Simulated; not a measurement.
# Reading a saddle point

A first-order saddle point of Si2H7ClO, singlet, PBE0-D4/def2-TZVP, with one imaginary mode of 1253i cm⁻¹:

```
atom    x (Å)    y (Å)    z (Å)
 Si1  -0.3827  -0.5400  -1.2978
  H2   1.2688  -0.8861  -1.3682
  H3  -0.7469  -1.9570  -1.5219
  H4  -1.6375   0.1338  -0.8473
 Cl5  -0.1267   0.5591  -3.0495
  H6   1.1955  -0.5926  -0.2842
  O7   0.3428  -0.2928   0.3888
 Si8   0.0701   0.6970   1.7201
  H9  -0.1340   2.0888   1.2593
 H10  -1.1272   0.1979   2.4317
 H11   1.2778   0.5920   2.5691
```

Program: an electronic-structure code. Basis: def2-TZVPP and def2-QZVPP. Cores are frozen in the correlated methods. Extrapolation: Hartree–Fock as exp(−7.88 √X), correlation as X^−2.97.

Problem. Which contacts change along the imaginary mode, and what lies on either side? (Judge from chemistry; the calculation decides.)

Solution. The calculation gives: The step is SiH₃Cl ([SiH3][Cl]) + SiH₄O ([OH][SiH3]) → Si₂H₅ClO ([SiH3][O][SiH2][Cl]) + H₂, with the molecules in contact on both sides. Shortening one way: Si1–O7, H2–H6; lengthening the same way: Si1–H2, H6–O7.
| pair | one side (Å) | saddle (Å) | other side (Å) |
| --- | --- | --- | --- |
| Si1–O7 | 2.84 | 1.85 | 1.62 |
| H2–H6 | 2.83 | 1.13 | 0.75 |
| Si1–H2 | 1.48 | 1.69 | 3.41 |
| H6–O7 | 0.96 | 1.13 | 3.49 |

Problem. Which side is lower, and how far does the saddle lie above each? (To be estimated.)

Solution. Computed: The side with Si1–O7, H2–H6 short is lower by 22.06 kcal/mol; the saddle lies 60.23 kcal/mol above it and 38.17 kcal/mol above the other (CCSD(T) at an estimated basis limit (MP2 extrapolated from triple and quadruple zeta, plus CCSD(T) − MP2 in triple zeta); electronic energies).

The T1 diagnostic stays at or below 0.012.

Labels in which every atom is bracketed show which atoms are joined, not bond orders.

For scale, one of the runs: CCSD(T)/def2-TZVPP, 255 basis functions, launched by `dft run in.yaml --threads 4 --pin off --events-out ev --progress --plain --max-ram 9574MiB`. Hardware: 4 CPU threads of an Arm Neoverse V2, shared host. Wall time 91 s; peak host memory 5.2 GiB.
